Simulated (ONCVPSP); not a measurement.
# Pseudopotential generation for protactinium: ONCV, LDA (Perdew-Zunger), scalar-relativistic.

protactinium, optimised norm-conserving Vanderbilt (ONCV), made with ONCVPSP 4.0.1 (LDA (Perdew-Zunger), scalar-relativistic). Core [Xe] 4f14 5d10, reference 5f2 6s2 6p6 6d1 7s2. Waves: 6s+7s: rc 2.25 bohr, ncon 4, nbas 7, qcut 5.2 1/bohr, 3 projectors, debl 2.8 Ha; 6p: rc 2.75 bohr, ncon 3, nbas 8, qcut 5.5 1/bohr, 3 projectors, debl 2.8 Ha; 6d: rc 3.00 bohr, ncon 3, nbas 7, qcut 3.5 1/bohr, 2 projectors, debl 0.5 Ha; 5f: rc 2.00 bohr, ncon 5, nbas 9, qcut 9.9 1/bohr, 2 projectors, debl 3.3 Ha. Local part: polynomial inside 1.85 bohr (lpopt 5, dvloc0 2 Ha). Core correction: none.

All-electron outer shells of the reference configuration (LDA (Perdew-Zunger), scalar-relativistic, ld1.x):

```
shell  level (eV)  outermost node (bohr)  outermost maximum (bohr)
   5d      -93.14                   0.43                      0.82
   6s      -45.90                   0.80                      1.39
   6p      -22.53                   0.91                      1.65
   7s       -4.33                   1.79                      3.54
   6d       -2.51                   1.10                      2.49
   5f       -2.50                   0.45                      1.11
```

Results:

```
Cutoffs needed      : 35 Ha and 39 Ha (the cutoffs (Ha) at which the residual kinetic energy of the hardest occupied pseudo-wave falls to 1 and 0.1 mHa per electron)
Ghost test          : no bound ghost flagged; GHOST(+) flagged for s at 219.6 eV
Configuration tests : 1 of 4 tests not solved or not reliable
```

Generation and tests took about 6.3 s on one core of a shared server CPU.
